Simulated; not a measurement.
Excited configurations of No3+: one electron is placed in a higher orbital outside [Rn] 5f12. The ground configuration is [Rn] 5f13. Calculated with a radial shooting solver on a logarithmic mesh with Libxc functionals: scalar-relativistic Kohn-Sham, SCAN, spin-polarised, spherical densities, finite nucleus; open shells are filled with parallel spins first (spin-orbit coupling, left out, can overturn this in heavy ions); meta-GGA in the generalised Kohn-Sham scheme; Fermi nuclear charge, rms radius 5.9 fm (estimated from 0.836 A^(1/3) + 0.57 fm). Excitation = E - E(ground); binding = E(ion) - E, where the ion is the core of charge +4; n* = 4/sqrt(2 binding) in atomic units, and the quantum defect is n - n*.

| outer orbital | excitation (eV) | binding (eV) | n* | quantum defect | eigenvalue (eV) | <r> (bohr) |
|---|---|---|---|---|---|---|
| 6d | 13.958 | 30.928 | 2.653 | 3.347 | -26.070 | 2.148 |
| 6f | 31.152 | 13.734 | 3.981 | 2.019 | -11.625 | 4.388 |
| 7p | 22.095 | 22.791 | 3.091 | 3.909 | -20.350 | 3.514 |
| 7d | 29.697 | 15.189 | 3.786 | 3.214 | -13.380 | 4.837 |
| 7f | 35.934 | 8.952 | 4.931 | 2.069 | -7.814 | 7.693 |

The Delta-SCF ionisation energy is 44.886 eV (NIST Atomic Spectra Database: 41.5 eV, semi-empirical). Self-interaction in the functional shifts the binding energies and quantum defects, so they are the method's values and not measured ones. Open shells are spherical and high-spin; term and fine-structure splittings are not resolved. Spin-orbit splitting is averaged out at the scalar-relativistic level.

Time and hardware: 7 timed runs behind this needed 0.38 to 0.44 s of wall time each (median 0.41 s), on one thread (processor not recorded).
